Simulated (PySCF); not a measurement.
Work out the structure from these simulated measurements.

Formula: C2H6BN.

| Quantity | Value |
| --- | --- |
| XPS | B1s 193.9, C1s 293.0, C1s 293.3, N1s 406.9 eV [ΔSCF SCAN, pcX-2 on the ionised atom, pcseg-1 elsewhere, spin-free X2C] |
| Triplet | lowest triplet excitation (Tamm–Dancoff): 5.36 eV [TDA wB97X-D/def2-SVPD] |
| UV, first state | lowest singlet excitation: 5.99 eV (207 nm, f = 0.000) [TDDFT wB97X-D/def2-SVPD] |
| NMR, other nuclei | isotropic shieldings of nuclei other than C and H, by class: 137 (1 B), 40 (1 N) ppm [GIAO KT2/pcSseg-1] |
| Dipole | 7.52 D [wB97X-D/def2-SVPD] |
| 1H NMR | chemical shifts (computed TMS as zero) by class: 2.28 (3 H), 2.21 (3 H) ppm [GIAO KT2/pcSseg-1] |
| Rotational structure | rotational constants A, B, C: 68.114, 3.470, 3.470 GHz [PBE0-D3(BJ)/def2-SVP] |
| Couplings | largest of the computed one-bond spin–spin couplings (means over like bonds): 13C–1H +144.5 (×3), 11B–1H +114.1 (×3), 13C–13C +77.5, 15N–13C -54.3, 15N–11B -9.4 Hz [B3LYP/pcJ-1, spin–dipole term left out for some pairs] |
| 13C NMR | chemical shifts (computed TMS as zero) by class: 102.2 (1 C), 2.9 (1 C) ppm [GIAO KT2/pcSseg-1] |

Electronic properties: PySCF, gas phase, density fitting. Levels stand in brackets. Geometry: PBE0-D3(BJ)/def2-SVP; no solvent, vibrations or thermal averaging. NMR values are class means; diastereotopic atoms form classes of their own.

Question: What is the compound? Reason from the data.

Answer: 2 carbons fall into 2 classes; from least to most shielded: carbon bonded to C and N (102.2 ppm), carbon bonded to C and 3 H (2.9 ppm). Hydrogen classes from least to most shielded: 3 H on a boron bonded to N and 3 H (2.28 ppm), 3 H on a carbon bonded to C and 3 H (2.21 ppm). The other shieldings belong to: 137 ppm, boron bonded to N and 3 H; 40 ppm, nitrogen bonded to B and C. The couplings run between: +144.5 Hz, carbon bonded to C and 3 H and its hydrogen (with 2 like pairs); +114.1 Hz, boron bonded to N and 3 H and its hydrogen (with 2 like pairs); +77.5 Hz, carbon bonded to C and N and carbon bonded to C and 3 H; -54.3 Hz, nitrogen bonded to B and C and carbon bonded to C and N; -9.4 Hz, nitrogen bonded to B and C and boron bonded to N and 3 H. The core levels belong to: B1s 193.9 eV, boron bonded to N and 3 H; C1s 293.0 eV, carbon bonded to C and N; C1s 293.3 eV, carbon bonded to C and 3 H; N1s 406.9 eV, nitrogen bonded to B and C. The hole state at 406.9 eV has ⟨S²⟩ = 0.83 against 0.75, so that value is less sure. The hole state at 293.0 eV has ⟨S²⟩ = 0.84 against 0.75, so that value is less sure. The optimised geometry has point group C3v and is a prolate symmetric top. Structure: B(NCMe)H3 (`[H]B([H])([H])<-N#CC`). Computed isomers that give other values at the same levels: `BN1CC1` (rotational constant A: 19.614 GHz; this holds for the one conformer computed); `C=CBN` (rotational constant A: 38.873 GHz; this holds for the one conformer computed); `[H]B([H])([H])<-[C-]#[N+]C` (13C chemical shifts (computed TMS as zero) by class: 143.3 (1 C), 27.5 (1 C) ppm). The assignments are read from this structure; whether some other isomer fits the data as well wasn't checked.

Run times: 8 timed runs behind this (inputs of 10 atoms) took 6 to 18 s of wall time each (median 9.1 s), on one thread of Arm Neoverse V2 (where recorded). For example: KT2/pcSseg-1 NMR shielding (2 runs), 6 to 6.6 s each; TDDFT wB97X-D/def2-SVPD, 8.4 s; PBE0-D3(BJ)/def2-SVP geometry optimisation (3 runs), 8.7 to 12 s each; B3LYP/pcJ-1 indirect spin-spin coupling, 11 s. Each time covers all that its run computed. Some hosts were shared with other jobs.
